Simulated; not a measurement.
Reactions of `CCNCS`.

Program: an electronic-structure code. Geometries: PBE0-D4/def2-TZVP. ΔE: electronic, gas phase. CBS: MP2 limit from def2 TZ/QZ plus the TZ coupled-cluster correction, frozen cores. This one scheme is used for every species. Functionals use def2-TZVPP. One conformer a species, not always the lowest. Close contacts that the SMILES don't draw, and that count in the energies: S···Al 2.56 Å in `[CH3][AlH][O]CS`.

```
                                                reaction  CCSD(T)/CBS(def2) (eV)
`CCNCS` + `C[NH][AlH][SH]` → `C[N](C)[AlH][SH]` + `CNCS`                    0.42
                           `CCNCS` + H–F → `FCS` + `CCN`                    0.30
                           `CCNCS` + H–F → `CCNCF` + H₂S                    0.06
                       `CCNCS` + `OBS` → `CCOBS` + `NCS`                       ?
                 `CCNCS` + `CCBCC` → `CCB(CC)CC` + `NCS`                       ?
                   `CCNCS` + `CNCN` → `CNC(C)N` + `CNCS`                   -0.03
  `CCNCS` + `[CH3][AlH][OH]` → `[CH3][AlH][O]CS` + `CCN`                    0.11
```

Task: Fill in the missing values. (An estimate is asked.)

Result: The calculation gave: `CCNCS` + `OBS` → `CCOBS` + `NCS`: +0.21 eV; `CCNCS` + `CCBCC` → `CCB(CC)CC` + `NCS`: -0.56 eV.

Largest T1 diagnostic: 0.013, for `OBS`.

Wall-clock times of runs on species here (2 to 22 atoms): PBE0-D4/def2-TZVPP single point (18 runs), 0.15 to 16 s each on 2 to 4 threads, plus one NVIDIA H100 GPU for 2 of the runs; PBE0-D4/def2-TZVP vibrational analysis (14 runs), 1.2 s to 6.5 min each on 2 to 4 threads. They ran on various AMD EPYC and Arm Neoverse processors (where recorded). Some hosts and some GPUs were shared, and the program was a development build.
